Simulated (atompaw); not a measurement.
**Plane-wave convergence, PAW (atompaw) potential for plutonium**

- Element: plutonium
- Generator: atompaw 4.2.0.5
- Type: PAW
- Functional: LDA (PW92)
- Relativity: non-relativistic
- Frozen core: [Rn]
- Valence charge: 8
- Reference configuration: 5f5 6d1 7s2 7p0
- Partial waves: 7s (bound): rc 3.00 bohr; 7s channel at 2.2 Ry: rc 3.00 bohr; 7p (bound, empty): rc 3.00 bohr; 7p channel at 4.4 Ry: rc 3.00 bohr; 6d (bound): rc 3.00 bohr; 6d channel at 1.95 Ry: rc 3.00 bohr; 5f (bound): rc 1.55 bohr; 5f channel at 1.75 Ry: rc 1.55 bohr
- Local potential: bessel scheme, radius 2.25 bohr
- Core correction: smooth core density matched at 2.50 bohr
- Augmentation charge: gaussian compensation charge, radius 2.85 bohr; PAW radius 3.00 bohr; waves and projectors: custom polynom2 7 10 vanderbiltortho

The pseudo-atom Hamiltonian at the reference potential is diagonalised in spherical Bessel functions j_l(qr) that vanish at 20 bohr, with q² up to the cutoff. All-electron valence levels (Ry): 7s -0.2668, 7p -0.1095, 6d -0.2855, 5f -0.9210.

Question: How do the lowest levels (Ry) of each channel move with the cutoff, and are there ghosts?

Answer:

```tsv
cutoff (Ry)	s #1	s #2	s #3	p #1	p #2	p #3	d #1	d #2	f #1	Σ f·Δε (mRy)
8	-2.2256	-0.2661	0.0035	-0.1408	-0.1051	0.0465	-0.2677	0.0371	0.0884	5059.9
18	-2.2460	-0.2667	0.0034	-0.2349	-0.1093	0.0449	-0.2838	0.0359	-0.4318	2441.9
35	-2.2461	-0.2668	0.0034	-0.2358	-0.1094	0.0449	-0.2853	0.0358	-0.8721	238.6
55	-2.2461	-0.2668	0.0033	-0.2360	-0.1094	0.0449	-0.2855	0.0358	-0.8885	156.4
90	-2.2461	-0.2668	0.0033	-0.2360	-0.1094	0.0449	-0.2855	0.0358	-0.8970	114.0
140	-2.2461	-0.2668	0.0033	-0.2360	-0.1094	0.0449	-0.2855	0.0358	-0.9004	96.8
230	-2.2461	-0.2668	0.0033	-0.2360	-0.1094	0.0449	-0.2855	0.0358	-0.9147	25.0
400	-2.2461	-0.2668	0.0033	-0.2360	-0.1094	0.0449	-0.2855	0.0358	-0.9197	0.0
```

Result: ghost states, extra bound levels that the all-electron valence spectrum of the same l lacks: s at -30.6 eV, p at -3.2 eV (a true bound ghost makes a file unfit for plane-wave use); 10 mRy is reached at over 300 Ry and 1 mRy at over 300 Ry.

The atompaw run behind this took 2.5 s (wall time) on one thread (processor not recorded).
